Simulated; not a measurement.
Se I, configuration [Ar] 3d10 4s1 4p5 (not the ground configuration). All-electron calculation, non-relativistic Kohn-Sham, SCAN, spin-polarised, spherical densities, point nucleus; open shells are filled with parallel spins first; meta-GGA in the generalised Kohn-Sham scheme. Program: a radial shooting solver on a logarithmic mesh with Libxc functionals.

Normalised radial functions P(r) = r R(r), r in bohr:

```
   r/bohr * 3d up, o 4p down (the largest magnitude, 1.26, reaches the edge; | marks zero, & curves that meet)
 0.003377                             &
 0.004433                             &
 0.005819                             &
 0.007638                             &
  0.01002                             &
  0.01326                             &
  0.01741                             *o
  0.02285                             *o
     0.03                             *o
  0.03937                             |*o
  0.05168                             |* o
  0.06838                             | *o
  0.08975                             |   &
   0.1178                             |   o *
   0.1546                             |  o      *
    0.203                             o              *
   0.2686                          o  |                    *
   0.3525                       o     |                        *
   0.4627                       o     |                          *
   0.6073                         o   |                        *
   0.7972                             | o                 *
    1.055                             |       o    *
    1.384                             |      *     o
    1.817                             |  *           o
    2.385                             |*            o
    3.131                             *         o
    4.143                             *     o
    5.438                             *  o
    7.137                             *o
```

3d up: eigenvalue -57.221 eV, 0 radial nodes, <r> = 0.628 bohr, 90 % of the charge inside 1.04 bohr. 4p down: eigenvalue -6.077 eV, 2 radial nodes at r = 0.211, 0.743 bohr, <r> = 2.36 bohr, 90 % of the charge inside 3.70 bohr.

The run behind this took 0.2 s on one thread (processor not recorded).
